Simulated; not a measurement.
CH3ClSi, SMILES `C[Si]Cl` (charge 0, multiplicity 1).

Cartesian coordinates (Å):
```xyz
6

C     -0.6036     0.0145    -0.0276
Si     0.9273    -1.0396    -0.3981
Cl     2.4034     0.3184     0.2581
H     -0.6671     0.2039     1.0499
H     -1.5198    -0.4856    -0.3490
H     -0.5360     0.9909    -0.5171
```
Charge 0, spin multiplicity 1.

Give the natural occupations of the active orbitals, the CASSCF energy and the corrected energy for frozen-core fic-MRCISD+Q@CASSCF(2e,2o)/cc-pVTZ // B3LYP-D3(BJ)/def2-TZVP.


```
Property                        Value
-----------------------  ------------
natural occupations        1.91, 0.09
CASSCF energy            -788.1284 Ha
corrected energy         -788.6183 Ha
weight of the reference         0.871
```
